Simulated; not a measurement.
Input:
A basis named .json is the Basis Set Exchange file of that set.

Input:
```yaml
crystal:
  periodic: [false, false, false]
  atoms:
    - {symbol: Ta, position_ang: [0.11608780, -0.09413614, 0.11378405]}
    - {symbol: O, position_ang: [0.50721003, 0.63472421, -1.40720343]}
    - {symbol: O, position_ang: [-1.56651118, 0.22426804, 0.36892397]}
basis:
  gaussian:
    orbitals: def2-TZVPPD.json
    fitting: {mean_field: def2-universal-jkfit, correlation: def2-TZVPPD-RIFIT.json}
total_charge: -1
magnetization: {spin_polarized: false}
correlation: {method: mp2, electrons: outside_noble_gas}
```

Q: Predict the final energy.

A: -206.94008 Eh (RI-MP2/def2-TZVPPD). The basis has 139 functions.

This state (charge -1, singlet) is run at the relaxed geometry of the species with charge 0 and multiplicity 2.
